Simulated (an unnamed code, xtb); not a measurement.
One start, two levels: CH6Cl2Si2 (intended: SMILES C[Si]([SiH3])(Cl)Cl), every atom displaced at random, sigma 0.45 A.

```xyz
11

C      0.9220    -0.8974     0.5739
Si    -0.9054     0.1101     0.0301
Si    -0.6608     1.7620    -1.1391
Cl    -1.3736     0.4981     1.5230
Cl    -2.3213    -1.3126     0.2234
H     -0.7406    -3.0494     1.9279
H      1.1239    -1.9034    -0.2186
H      1.7627    -0.2469     0.9721
H     -0.5735     2.7289    -1.5217
H      1.4981     0.7263    -2.1825
H      1.2685     1.5842    -0.1886
```
Charge 0, spin multiplicity 1.

With GFN2-xTB (xtb) the first stationary point (minimum) lies 2244.0 kJ/mol below the start; the intended bonds are there; point group C1.

### Question
What does B3LYP (VWN5)-D3(BJ)/def2-TZVP, restricted (unnamed code) give from the same start?

### Answer
The same connectivity: the first stationary point (minimum) lies 2197.8 kJ/mol below the start; the intended bonds are there; point group Cs.
Bonds (Å): C1–Si2 1.860, C1–H6 1.091, C1–H7 1.092, C1–H8 1.092, Si2–Si3 2.340, Si2–Cl4 2.074, Si2–Cl5 2.074, Si3–H9 1.480, Si3–H10 1.483, Si3–H11 1.483; angles (°): Si2–C1–H6 110.3, Si2–C1–H7 110.2, Si2–C1–H8 110.2, H6–C1–H7 108.6, H6–C1–H8 108.6, H7–C1–H8 108.8, C1–Si2–Si3 115.8, C1–Si2–Cl4 108.4, C1–Si2–Cl5 108.4, Si3–Si2–Cl4 108.0, Si3–Si2–Cl5 108.0, Cl4–Si2–Cl5 108.1, Si2–Si3–H9 109.3, Si2–Si3–H10 109.4 (the first ones only).  Bonds are judged by distance (1.2 times the sum of covalent radii, 1.32 for bridging hydrogen, 1.5 where pieces are held stiffly; atoms across a flat four-ring of two O, N, S or halogen bridges, and doubly bridged s-block atoms, are not joined).
